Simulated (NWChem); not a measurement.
```
          SMILES         formula  geometry optimised at
-  -------------  --------------  ---------------------
A    C[O][Mg][I]         CH3IMgO          PBE0/def2-SVP
B  O[Si](S)(S)Cl       SiH3S2OCl          PBE0/def2-SVP
C     [F][Cd][I]            CdIF          PBE0/def2-SVP
D        Br[Si]I  SiIBr, singlet    PBE-D3(BJ)/def2-SVP
```

Question: Rank by lowest singlet excitation energy, lowest first, as NWChem gives it at BHandHLYP/def2-SVP, TDA; def2 core potentials past Kr. Flexible species stand in one conformer each, which need not be the lowest.

Answer: D (3.17 eV), C (4.70 eV), A (5.08 eV), B (6.81 eV)
